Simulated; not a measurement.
Question: Hs+, 107 electrons, occupied as [Rn] 5f14 6d5 7s2 (the NIST ground configuration). Calculated with a radial shooting solver on a logarithmic mesh with Libxc functionals: Dirac Kohn-Sham, revPBE, spin-unpolarised, spherical densities, point nucleus; open shells fill j = l - 1/2 first. Some entries of the table are withheld. Estimate them.

orbital  occ.  eigenvalue (hartree)  r(max) (bohr)
1s1/2       2             -6413.109       0.005743
2s1/2       2             -1280.396        0.03694
2p1/2       2             -1238.828        0.02477
2p3/2       4             -912.9828        0.03612
3s1/2       2             -339.3191            (1)
3p1/2       2             -320.8584        0.09702
3p3/2       4             -242.6910         0.1191
3d3/2       4             -216.2431        0.09032
3d5/2       6             -202.3490        0.09581
4s1/2       2             -94.89488         0.2348
4p1/2       2             -86.29431         0.2298
4p3/2       4             -64.35797         0.2706
4d3/2       4             -51.64235         0.2567
4d5/2       6             -47.98360         0.2674
4f5/2       6             -31.25807         0.2199
4f7/2       8             -30.19892         0.2245
5s1/2       2             -23.75508         0.4708
5p1/2       2             -20.06846         0.4777
5p3/2       4             -13.99466         0.5558
5d3/2       4              -8.81483         0.5786
5d5/2       6              -7.94295         0.6014
6s1/2       2              -4.17746         0.9531
6p1/2       2              -2.95265            (2)
5f5/2       6              -1.97367         0.6646
6p3/2       4              -1.82757            (3)
5f7/2       8              -1.80897         0.6783
7s1/2       2              -0.56779          2.286
6d3/2       4              -0.54605          1.529
6d5/2       1              -0.46945          1.627

Answer: 
(1) 3s1/2 r(max) (bohr): 0.1059
(2) 6p1/2 r(max) (bohr): 1.013
(3) 6p3/2 r(max) (bohr): 1.217

Time and hardware: the run behind this needed 0.23 s of wall time on one thread (processor not recorded).
